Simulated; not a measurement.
Geometry (Å), basis def2-TZVPD:
```xyz
4

Bi     0.00000     0.00000     0.00000
F     -1.73298    -1.14049     0.05548
F     -0.05354     1.99694     0.56246
F      1.78652    -0.85645    -0.61793
```

Output of a run of the program:

```
WARN dft: RAYON_NUM_THREADS=1 ignored (pool sized by the plan → 1); use --threads N
Functional definition: r2SCAN0
integrals: 0.09 GiB planned
1039 factors; their error is unknown
mean field: 1.06 GiB planned
mean field evaluation 1: about -13985.1963 eV, gradient 3.9e1 eV
mean field evaluation 2: about -13974.3957 eV, gradient 7.2e1 eV
mean field evaluation 4: about -13990.0457 eV, gradient 5.6e-1 eV
mean field evaluation 8: about -13990.0416 eV, gradient 1.0e-1 eV
mean field evaluation 16: about -13990.1602 eV, gradient 2.0e-4 eV
mean field -13990.16018403 eV, -514.1289038919 hartree, gradient 4.6e-5 eV, S^2 2.023211; 0 other end points of the search recorded, 0 dependent functions left out
the calculation of the forces begins
reference -13990.16020787 eV, -514.1289047679 hartree; 26, 24 occupied and 150, 152 virtual orbitals, 1039 factors
Total energy: -13990.16020787 eV, -514.1289047679 hartree
Atom 0 at     0.000000    -0.000000     0.000000 Å, force    -0.000071    -0.000047     0.000002 eV/Å
Atom 1 at    -1.732976    -1.140486     0.055477 Å, force     0.460786     0.303248    -0.014751 eV/Å
Atom 2 at    -0.053539     1.996940     0.562458 Å, force     0.014750    -0.531691    -0.149862 eV/Å
Atom 3 at     1.786516    -0.856453    -0.617935 Å, force    -0.475465     0.228490     0.164610 eV/Å
Dipole moment:    -0.000007    -0.000004     0.000000 e Å
```

Question: Write an input that produces this run.

Answer: The 26 and 24 occupied orbitals and S² of 2.02 show a triplet. This is an excited spin state of BiF₃, here at a planar geometry; the ground state is a pyramidal closed-shell singlet. One answer among several that fit:
Input:
```yaml
crystal:
  periodic: [false, false, false]
  atoms:
    - {symbol: Bi, position_ang: [0.00000000, -0.00000000, 0.00000000]}
    - {symbol: F, position_ang: [-1.73297608, -1.14048650, 0.05547693]}
    - {symbol: F, position_ang: [-0.05353946, 1.99693961, 0.56245796]}
    - {symbol: F, position_ang: [1.78651554, -0.85645311, -0.61793489]}
basis:
  gaussian:
    orbitals: def2-TZVPD
hamiltonian:
  xc: {name: r2SCAN0}
magnetization: {spin_polarized: true, initial_magnetization: 2}
output: {forces: true}
```
